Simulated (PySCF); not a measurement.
Choosing a molecule for a target property.

Each SMILES stands for a single optimised conformer of the isolated species, non-relativistic unless stated; the electronic structure was computed with PySCF and density fitting.

The conformers computed, where there is a choice (atom-mapped SMILES and torsion angles):
- `[CH2:1]=[C:2]([CH3:3])[C@@:4]1([CH2:5][F:6])[CH2:7][SiH2:8]1`: C1–C2–C4–C5 -4°, C2–C4–C5–F6 -172°
- `[CH3:1][SiH2:2][C@:3]12[CH2:4][C@H:5]([CH2:6]1)[C@@H:7]2[F:8]`: C1–Si2–C3–C4 180°
- `[CH3:1][C:2]1=[C:3]([CH:4]=[O:5])[C@@H:6]([SiH2:7][Cl:8])[CH2:9]1`: C2–C3–C4–O5 169°, C3–C6–Si7–Cl8 50°
- `[CH3:1][CH2:2][CH2:3][N:4]([SiH2:5][C:6]#[N:7])[C:8]([CH3:9])=[O:10]`: C1–C2–C3–N4 180°, C2–C3–N4–Si5 -85°, C3–N4–Si5–C6 106°, C3–N4–C8–C9 5°
- `[CH2:1]=[C:2]([CH3:3])[C:4]#[C:5][SiH2:6][PH:7][SiH2:8][CH3:9]`: C5–Si6–P7–Si8 144°, Si6–P7–Si8–C9 74°

(1) Wanted: smallest rotational constant above 1.07 GHz (GFN2-xTB) and HOMO–LUMO gap above 6 eV (PBE0/pcSseg-1), at GFN2-xTB geometries. Which candidate meets both?
A. `O=CC1=C(C)C[C@@H]1[SiH2]Cl`
B. `CCCN(C(C)=O)[SiH2]C#N`
C. `C[SiH2][C@]12C[C@H](C1)[C@@H]2F`
D. `C=C(C)C#C[SiH2]P[SiH2]C`
E. `C=C(C)[C@@]1(CF)C[SiH2]1`

(2) Wanted: dipole moment between 1.1 D and 3 D (PBE0/pcSseg-1) and HOMO energy above -7.6 eV (PBE0/pcSseg-1), at GFN2-xTB geometries. Which candidate meets both?
A. `C(CN(C(=O)C)[SiH2]C#N)C`
B. `C=C(C)C#C[SiH2]P[SiH2]C`
C. `CC1=C(C=O)[C@@H]([SiH2]Cl)C1`
D. `C=C(C)[C@@]1(CF)C[SiH2]1`

Answers

(1) C. Computed values:
| species | smallest rotational constant | HOMO–LUMO gap |
| --- | --- | --- |
| C=C(C)C#C[SiH2]P[SiH2]C | 0.290 GHz | 5.87 eV |
| CCCN(C(C)=O)[SiH2]C#N | 0.640 GHz | 7.51 eV |
| O=CC1=C(C)C[C@@H]1[SiH2]Cl | 0.772 GHz | 5.59 eV |
| C=C(C)[C@@]1(CF)C[SiH2]1 | 1.038 GHz | 6.42 eV |
| C[SiH2][C@]12C[C@H](C1)[C@@H]2F | 1.096 GHz | 8.83 eV |

(2) D. Computed values:
```csv
species,dipole moment,HOMO energy
C=C(C)C#C[SiH2]P[SiH2]C,0.97 D,-7.01 eV
C=C(C)[C@@]1(CF)C[SiH2]1,1.28 D,-6.58 eV
CC1=C(C=O)[C@@H]([SiH2]Cl)C1,4.03 D,-7.36 eV
C(CN(C(=O)C)[SiH2]C#N)C,6.37 D,-7.90 eV
```

Time and hardware: 5 timed runs behind this (PBE0/pcSseg-1 NMR shielding; inputs of 18 to 22 atoms) took 48 s to 1.8 min of wall time each (median 70 s), on one thread of Arm Neoverse N1 or Arm Neoverse V1. The hosts were shared with other jobs, which can slow a run.
